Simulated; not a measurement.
Values are calculated unless marked as measured or tabulated.
The einsteinium ion Es2+, 97 electrons, occupied as [Xe] 4f14 5d10 5f11 6s1.75 6p6 7p0.25 (fractional occupations, a model configuration). Level of theory: Dirac Kohn-Sham, PBE, spin-unpolarised, spherical densities, finite nucleus; open shells fill j = l - 1/2 first; Fermi nuclear charge, rms radius 5.85 fm (estimated from 0.836 A^(1/3) + 0.57 fm) (a radial shooting solver on a logarithmic mesh with Libxc functionals).

Unscreened Slater integrals over Kohn-Sham orbitals (eV). Large and small components are both included. Empty in this configuration: 7p3/2.

integral,value
"F0(7p1/2,7p1/2)",6.3168
"F0(7p1/2,5f7/2)",8.0537
"G4(7p1/2,5f7/2)",0.37829
"F0(7p1/2,5f5/2)",8.0744
"G2(7p1/2,5f5/2)",0.40148
"F0(7p1/2,6p3/2)",7.7846
"G2(7p1/2,6p3/2)",0.59070
"F0(7p1/2,7p3/2)",5.8635
"G2(7p1/2,7p3/2)",3.0210
"F0(5f7/2,5f7/2)",21.532
"F2(5f7/2,5f7/2)",10.516
"F4(5f7/2,5f7/2)",6.8158
"F6(5f7/2,5f7/2)",4.9876
"F0(5f7/2,5f5/2)",21.891
"F2(5f7/2,5f5/2)",10.708
"F4(5f7/2,5f5/2)",6.9476
"G2(5f7/2,5f5/2)",10.691
"G4(5f7/2,5f5/2)",6.9386
"G6(5f7/2,5f5/2)",5.0806
"F0(5f7/2,6p3/2)",16.558
"F2(5f7/2,6p3/2)",7.0620
"G2(5f7/2,6p3/2)",4.5295
"G4(5f7/2,6p3/2)",3.3320
"F0(5f7/2,7p3/2)",7.1307
"F2(5f7/2,7p3/2)",1.2024
"G2(5f7/2,7p3/2)",0.33342
"G4(5f7/2,7p3/2)",0.29637
"F0(5f5/2,5f5/2)",22.267
"F2(5f5/2,5f5/2)",10.920
"F4(5f5/2,5f5/2)",7.0949
"F0(5f5/2,6p3/2)",16.708
"F2(5f5/2,6p3/2)",6.9913
"G2(5f5/2,6p3/2)",4.3152
"G4(5f5/2,6p3/2)",3.2004
"F0(5f5/2,7p3/2)",7.1471
"F2(5f5/2,7p3/2)",1.1608
"G2(5f5/2,7p3/2)",0.31851
"G4(5f5/2,7p3/2)",0.28302
"F0(6p3/2,6p3/2)",14.520
"F2(6p3/2,6p3/2)",7.9233
"F0(6p3/2,7p3/2)",6.9116
"F2(6p3/2,7p3/2)",1.7327
"G0(6p3/2,7p3/2)",0.32526
"G2(6p3/2,7p3/2)",0.45134
"F0(7p3/2,7p3/2)",5.5260
"F2(7p3/2,7p3/2)",3.0623

The calculation behind this took 0.28 s on one thread (processor not recorded).
